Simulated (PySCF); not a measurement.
Isomers of C7H9NOS, mass 155.040 u with the commonest isotopes. Method: PBE0/pcSseg-1 in PySCF (dipole) on a GFN2-xTB geometry, gas phase. One conformer each, none proved a minimum here; rigid rotors.

Task: Order these by rotational constant A, smallest first.
A. `[CH:1]#[C:2][C@@:3]1([SH:4])[CH2:5][CH2:6][NH:7][C:8](=[O:9])[CH2:10]1` with C2–C3–S4–H -58°, C2–C3–C5–C6 60°, C3–C5–C6–N7 50°, C5–C6–N7–C8 -26°, C6–N7–C8–O9 -171°
B. `[CH:1]#[C:2][C@@H:3]1[CH2:4][NH:5][C:6](=[O:7])[C@H:8]1[S:9][CH3:10]` with C6–C8–S9–C10 -72°, C2–C3–C4–N5 -92°, C3–C4–N5–C6 -17°, C4–N5–C6–O7 -178°, N5–C6–C8–S9 -100°
C. `[CH:1]#[C:2][CH2:3][S:4][C@H:5]([C:6]#[N:7])[O:8][CH2:9][CH3:10]` with C2–C3–S4–C5 -60°, C3–S4–C5–C6 -69°, S4–C5–O8–C9 -70°, C5–O8–C9–C10 -176°

Result: C (1423 MHz), A (1686 MHz), B (1764 MHz).

Task: Order these by dipole moment, largest first.
A. `[CH:1]#[C:2][CH2:3][S:4][C@H:5]([C:6]#[N:7])[O:8][CH2:9][CH3:10]` with C2–C3–S4–C5 -60°, C3–S4–C5–C6 -69°, S4–C5–O8–C9 -70°, C5–O8–C9–C10 -176°
B. `[CH:1]#[C:2][C@@:3]1([SH:4])[CH2:5][CH2:6][NH:7][C:8](=[O:9])[CH2:10]1` with C2–C3–S4–H -58°, C2–C3–C5–C6 60°, C3–C5–C6–N7 50°, C5–C6–N7–C8 -26°, C6–N7–C8–O9 -171°
C. `[CH:1]#[C:2][C@@H:3]1[CH2:4][NH:5][C:6](=[O:7])[C@H:8]1[S:9][CH3:10]` with C6–C8–S9–C10 -72°, C2–C3–C4–N5 -92°, C3–C4–N5–C6 -17°, C4–N5–C6–O7 -178°, N5–C6–C8–S9 -100°

Result: A (4.39 D), B (3.26 D), C (2.52 D).

Task: Order these by rotational constant C, smallest first.
A. `[CH:1]#[C:2][CH2:3][S:4][C@H:5]([C:6]#[N:7])[O:8][CH2:9][CH3:10]` with C2–C3–S4–C5 -60°, C3–S4–C5–C6 -69°, S4–C5–O8–C9 -70°, C5–O8–C9–C10 -176°
B. `[CH:1]#[C:2][C@@H:3]1[CH2:4][NH:5][C:6](=[O:7])[C@H:8]1[S:9][CH3:10]` with C6–C8–S9–C10 -72°, C2–C3–C4–N5 -92°, C3–C4–N5–C6 -17°, C4–N5–C6–O7 -178°, N5–C6–C8–S9 -100°
C. `[CH:1]#[C:2][C@@:3]1([SH:4])[CH2:5][CH2:6][NH:7][C:8](=[O:9])[CH2:10]1` with C2–C3–S4–H -58°, C2–C3–C5–C6 60°, C3–C5–C6–N7 50°, C5–C6–N7–C8 -26°, C6–N7–C8–O9 -171°

Result: A (622.5 MHz), B (768.6 MHz), C (827.1 MHz).

```csv
SMILES,point group,Ia (u·Å²),Ib (u·Å²),Ic (u·Å²),κ,μa (D),μb (D),μc (D)
C#C[C@@H]1CNC(=O)[C@H]1SC,C1,286.49,580.48,657.53,-0.80,1.84,0.76,1.55
C#CCS[C@H](C#N)OCC,C1,355.08,667.25,811.90,-0.66,0.28,4.36,0.47
C#C[C@@]1(S)CCNC(=O)C1,C1,299.78,587.33,610.99,-0.92,1.21,2.56,1.61
```

Cost: 3 timed runs behind this (PBE0/pcSseg-1 NMR shielding; inputs of 19 atoms) took 42 to 57 s of wall time each, on one thread of Arm Neoverse V1. The hosts were shared with other jobs, which can slow a run.
